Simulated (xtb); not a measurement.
CHS₂, charge +2, quartet, geometry from GFN2-xTB of the parent state (a state made from the parent by changing its charge; the spin is typed, not shown lowest).

Here is a job for xtb.
```
$ xtb mol.xyz --gfn 0 --chrg 2 --uhf 3 --json

# file mol.xyz
4

S      1.58430704    -0.26785357     0.12175310
C      0.08573192    -0.03360156     0.03376535
S     -1.49657898     0.30561906    -0.18982270
H     -1.91804046    -0.40263843     0.88652151
```

Task: Give the partial charges in atom order at the level GFN0-xTB run with xtb.

Result: S1 0.76, C2 0.23, S3 0.63, H4 0.38

Task: Estimate the total energy that GFN0-xTB returns for this input.

Result: -5.009213 Ha
